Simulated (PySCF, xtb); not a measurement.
Se(Et)(GeH3) (C2H8GeSe), SMILES CC[Se][GeH3].

GFN2-xTB (xtb) at its own geometry gives an orbital gap of 4.08 eV and a dipole moment of 2.33 D.

Geometry: PBE0-D3(BJ)/def2-SVP. This is a generated structure with no PubChem entry under its InChIKey; it may be hypothetical. One conformer was computed; it need not be the lowest.

**Question.** What does PBE/def2-TZVP in PySCF give? (Estimate from the structure and the level; the computed values follow.)

**Answer.** gap 4.31 eV (levels -5.34 and -1.02 eV), dipole 1.46 D.
